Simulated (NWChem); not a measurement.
System: AlNH$_{3}$ClF$_{2}$; SMILES of its parts N.[F][Al]([F])[Cl]

Input file for NWChem:

```
start job
memory heap 200 mb stack 900 mb global 1100 mb
geometry units angstroms noautoz
  Al     0.017499    -0.255518     0.270690
  F      1.551767    -0.696436     0.762593
  F     -1.255844    -1.099171     0.946879
  Cl    -0.303073     1.795270    -0.130692
  N      0.012501    -1.062144    -1.566528
  H     -0.136339    -0.352864    -2.286564
  H     -0.730882    -1.759271    -1.643354
  H      0.904835    -1.525072    -1.750767
end
basis spherical
  Al library pcseg-2
  F library pcseg-2
  Cl library pcseg-2
  N library pcseg-2
  H library pcseg-2
end
dft
  xc xpbe96 cpbe96
  iterations 150
  semidirect filesize 400000000
  mulliken
end
task dft energy
```

NWChem printed, in part:

```
             Northwest Computational Chemistry Package (NWChem) 7.3.0
             --------------------------------------------------------

 CS  symmetry detected

                             Geometry "geometry" -> ""
                             -------------------------

 Output coordinates in angstroms (scale by  1.889725989 to convert to a.u.)

  No.       Tag          Charge          X              Y              Z
 ---- ---------------- ---------- -------------- -------------- --------------
    1 Al                  13.0000     0.24051554    -0.28813876     0.00000000
    2 F                    9.0000     0.75057368    -1.00263252     1.42116408
    3 F                    9.0000     0.75057368    -1.00263252    -1.42116408
    4 Cl                  17.0000     0.06813010     1.81896555     0.00000000
    5 N                    7.0000    -1.67690868    -0.87934196     0.00000000
    6 H                    1.0000    -2.31486054    -0.08140679     0.00000000
    7 H                    1.0000    -1.87100941    -1.44621234    -0.82794232
    8 H                    1.0000    -1.87100941    -1.44621234     0.82794232

 Effective nuclear repulsion energy (a.u.)     298.3536243586

      Symmetry information
      --------------------

 Group name             Cs
 Group number              2
 Group order               2
 No. of unique centers     6

  pbe96 is a nonlocal functional; adding pw91lda local functional.

                                 NWChem DFT Module
                                 -----------------

 Summary of "ao basis" -> "ao basis" (spherical)
 ------------------------------------------------------------------------------
       Tag                 Description            Shells   Functions and Types
 ---------------- ------------------------------  ------  ---------------------
 Al                         pcseg-2                 12       34   5s4p2d1f
 F                          pcseg-2                 10       30   4s3p2d1f
 Cl                         pcseg-2                 12       34   5s4p2d1f
 N                          pcseg-2                 10       30   4s3p2d1f
 H                          pcseg-2                  6       14   3s2p1d

      Symmetry analysis of basis
      --------------------------

        a'        120
        a"         80

            General Information
            -------------------
          SCF calculation type: DFT
          Wavefunction type:  closed shell.
          No. of atoms     :     8
          No. of electrons :    58
           Alpha electrons :    29
            Beta electrons :    29
          Charge           :     0
          Spin multiplicity:     1
          Use of symmetry is: on ; symmetry adaption is: on
          Maximum number of iterations: 150
          AO basis - number of functions:   200
                     number of shells:    72
          Convergence on energy requested:  1.00D-06
          Convergence on density requested:  1.00D-05
          Convergence on gradient requested:  5.00D-04

              XC Information
              --------------
          PerdewBurkeErnzerhof Exchange Functional  1.000
            Perdew 1991 LDA Correlation Functional  1.000 local
           PerdewBurkeErnz. Correlation Functional  1.000 non-local

             Grid Information
             ----------------
          Grid used for XC integration:  medium
          Radial quadrature: Mura-Knowles
          Angular quadrature: Lebedev.
          Tag              B.-S. Rad. Rad. Pts. Rad. Cut. Ang. Pts.
          ---              ---------- --------- --------- ---------
          Al                  1.25       88          10.0       590
          F                   0.50       49          11.0       434
          Cl                  1.00       88          12.0       590
          N                   0.65       49          10.0       434
          H                   0.35       45          11.0       434
          Grid pruning is: on
          Number of quadrature shells:   364
          Spatial weights used:  Erf1

      Superposition of Atomic Density Guess
      -------------------------------------

 Sum of atomic energies:        -955.98405535

      Non-variational initial energy
      ------------------------------

 Total energy =    -957.013572
 1-e energy   =   -1919.401668
 2-e energy   =     664.034471
 HOMO         =      -0.454143
 LUMO         =      -0.013405

      Symmetry analysis of molecular orbitals - initial
      -------------------------------------------------

  Numbering of irreducible representations:

     1 a'          2 a"

  Orbital symmetries:

     1 a'          2 a'          3 a'          4 a"          5 a'
     6 a'          7 a'          8 a'          9 a"         10 a'
    11 a"         12 a'         13 a'         14 a'         15 a"
    16 a'         17 a'         18 a'         19 a"         20 a'
    21 a'         22 a"         23 a"         24 a'         25 a"
    26 a'         27 a'         28 a"         29 a'         30 a'
    31 a'         32 a"         33 a'         34 a'         35 a"
    36 a'         37 a"         38 a'         39 a'

------------------------------------------------------------
EAF file 0: "./job.aoints.0" size=315621376 bytes
------------------------------------------------------------
               write      read    awrite     aread      wait
               -----      ----    ------     -----      ----
     calls:      602         0         0         0         0
   data(b): 3.16e+08  0.00e+00  0.00e+00  0.00e+00
   time(s): 0.00e+00  0.00e+00  0.00e+00  0.00e+00  0.00e+00
rate(mb/s): 0.00e+00  0.00e+00
------------------------------------------------------------

     ---------------------------------------------
      Total Density - Mulliken Population Analysis
     ---------------------------------------------

    Atom       Charge   Shell Charges
 -----------   ------   -------------------------------------------------------
    1 Al  13    11.43   2.00  0.51  1.48  0.48  0.10  5.90  0.31  0.35  0.02  0.01  0.22  0.04
    2 F    9     9.69   2.00  0.65  0.97  0.32  2.51  2.49  0.74  0.00  0.00  0.00
    3 F    9     9.69   2.00  0.65  0.97  0.32  2.51  2.49  0.74  0.00  0.00  0.00
    4 Cl  17    17.51   2.01  0.38  1.60  1.04  0.91  5.92  1.05  3.19  1.40  0.00  0.01  0.00
    5 N    7     7.44   2.00  0.59  0.62  0.12  1.62  1.88  0.61  0.00  0.00 -0.00
    6 H    1     0.74   0.35  0.31  0.03  0.01  0.04  0.00
    7 H    1     0.74   0.35  0.31  0.03  0.01  0.04  0.00
    8 H    1     0.74   0.35  0.31  0.03  0.01  0.04  0.00

   convergence    iter        energy       DeltaE   RMS-Dens  Diis-err
 ---------------- ----- ----------------- --------- --------- ---------
 d= 0,ls=0.0,diis     1   -958.5845288087 -1.26D+03  7.51D-03  2.01D+00
 d= 0,ls=0.0,diis     2   -958.2618792854  3.23D-01  5.18D-03  5.77D+00
 d= 0,ls=0.0,diis     3   -958.7126478142 -4.51D-01  9.58D-04  1.93D-01
 d= 0,ls=0.0,diis     4   -958.7248093562 -1.22D-02  5.30D-04  1.69D-02
 d= 0,ls=0.0,diis     5   -958.7266656030 -1.86D-03  1.26D-04  1.35D-03
  Resetting Diis
 d= 0,ls=0.0,diis     6   -958.7268308994 -1.65D-04  1.71D-05  2.72D-05
 d= 0,ls=0.0,diis     7   -958.7268333392 -2.44D-06  1.37D-05  5.06D-06
 d= 0,ls=0.0,diis     8   -958.7268324554  8.84D-07  8.03D-06  1.47D-05

         Total DFT energy =     -958.726832455421
      One electron energy =    -1924.285890226537
           Coulomb energy =      742.674780977935
    Exchange-Corr. energy =      -75.469347565422
 Nuclear repulsion energy =      298.353624358604

 Numeric. integr. density =       58.000001504186

                  Occupations of the irreducible representations
                  ----------------------------------------------

                     irrep           alpha         beta
                     --------     --------     --------
                     a'               20.0         20.0
                     a"                9.0          9.0

                       DFT Final Molecular Orbital Analysis
                       ------------------------------------

 Vector   27  Occ=2.000000D+00  E=-3.149900D-01  Symmetry=a'
              MO Center=  2.4D-01,  4.4D-01,  4.8D-14, r^2= 4.0D+00
   Bfn.  Coefficient  Atom+Function         Bfn.  Coefficient  Atom+Function
  ----- ------------  ---------------      ----- ------------  ---------------
   107      0.389459  4 Cl py                40      0.221304  2 F  py
    70      0.221304  3 F  py               110      0.197753  4 Cl py
   101     -0.192914  4 Cl py                43      0.181163  2 F  py
    73      0.181163  3 F  py               104      0.180676  4 Cl py
    46      0.114840  2 F  py                76      0.114840  3 F  py

 Vector   28  Occ=2.000000D+00  E=-2.785840D-01  Symmetry=a'
              MO Center=  5.4D-02,  1.7D+00, -3.5D-15, r^2= 1.5D+00
   Bfn.  Coefficient  Atom+Function         Bfn.  Coefficient  Atom+Function
  ----- ------------  ---------------      ----- ------------  ---------------
   106      0.538583  4 Cl px               109      0.337046  4 Cl px
   100     -0.264614  4 Cl px               103      0.250067  4 Cl px
   132      0.083703  5 N  s                 12      0.069474  1 Al px
   131      0.055758  5 N  s                107      0.054055  4 Cl py
    23      0.049004  1 Al d -2             134      0.044436  5 N  py

[...]
```

Level: PBE/pcseg-2. Structure relaxed at the PBE0/def2-SVP level.
